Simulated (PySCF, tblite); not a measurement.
Isomers of C6H9O (doublet state), one GFN2-xTB conformer each. Single-point energies are computed at B3LYP/pcH-1 (PySCF, gas phase, no added dispersion term), electronic only. GFN2-xTB treats the open shell by occupation alone, and not every SCF solution was tested for stability.

Question: Rank them by B3LYP/pcH-1 energy, lowest first (kcal/mol).
A. `[CH3:1][C@@H:2]1[CH2:3][CH:4][CH2:5][C:6]1=[O:7]` (doublet state) with C1–C2–C3–C4 -142°, C2–C3–C4–C5 14°, C3–C4–C5–C6 -4°, C4–C5–C6–O7 172°
B. `[CH2:1]=[CH:2][C:3]([CH:4]=[O:5])[CH2:6][CH3:7]` (doublet state) with C1–C2–C3–C4 180°, C2–C3–C4–O5 -179°, C2–C3–C6–C7 -80°
C. `[H]/[C:1]=[CH:2]\[C@H:3]([CH:4]=[O:5])[CH2:6][CH3:7]` (doublet state) with C1–C2–C3–C4 -110°, C2–C3–C4–O5 -94°, C2–C3–C6–C7 -171°
D. `[CH3:1][C@@H:2]1[CH:3][CH2:4][CH2:5][C:6]1=[O:7]` (doublet state) with C1–C2–C3–C4 -119°, C2–C3–C4–C5 -10°, C3–C4–C5–C6 14°, C4–C5–C6–O7 168°
E. `[H]/[C:1]=[CH:2]\[C@@H:3]1[CH2:4][C@H:5]1[O:6][CH3:7]` (doublet state) with C1–C2–C3–C4 -147°, C4–C5–O6–C7 155°
F. `[CH3:1][O:2][C:3]=[C:4]1[CH2:5][CH2:6][CH2:7]1` (doublet state) with C1–O2–C3–C4 -135°

Answer: B (0.0), A (3.0), D (3.5), C (40.2), F (58.3), E (66.5).

As drawn, the highest has a three-membered ring, which the lowest lacks. Neighbours under 5.0 kcal/mol apart (C=C[C](C=O)CC and C[C@@H]1C[CH]CC1=O; C[C@@H]1C[CH]CC1=O and C[C@@H]1[CH]CCC1=O) can change places with a better method, another conformer or zero-point energy. GFN2-xTB itself gives, in the same order: 10.8, 0.0, 0.2, 48.6, 37.0, 56.3. GFN2-xTB puts C[C@@H]1C[CH]CC1=O lowest instead; measured from each level's own lowest isomer, the values differ by up to 21.3 kcal/mol (CO[C]=C1CCC1: 37.0 against 58.3).

Q: What happens when harmonic zero-point energies from GFN2-xTB frequencies are added?

A: 
```
                    SMILES  ZPE (kcal/mol)  electronic (kcal/mol)  with ZPE (kcal/mol)
             C=C[C](C=O)CC            82.0                    0.0                  0.0
        C[C@@H]1C[CH]CC1=O            82.4                    3.0                  3.4
        C[C@@H]1[CH]CCC1=O            82.6                    3.5                  4.1
    [H]/[C]=C\[C@H](C=O)CC            81.1                   40.2                 39.2
              CO[C]=C1CCC1            82.9                   58.3                 59.3
[H]/[C]=C\[C@@H]1C[C@H]1OC            81.3                   66.5                 65.8
```

The zero-point energies span 1.8 kcal/mol. The order is unchanged.

Wall time of the runs with 16 atoms in the input: PySCF (6 runs), 49 to 97 s each. They ran on one thread of various AMD EPYC, Arm Neoverse and Intel Xeon processors. The hosts were shared, so the times are rough.
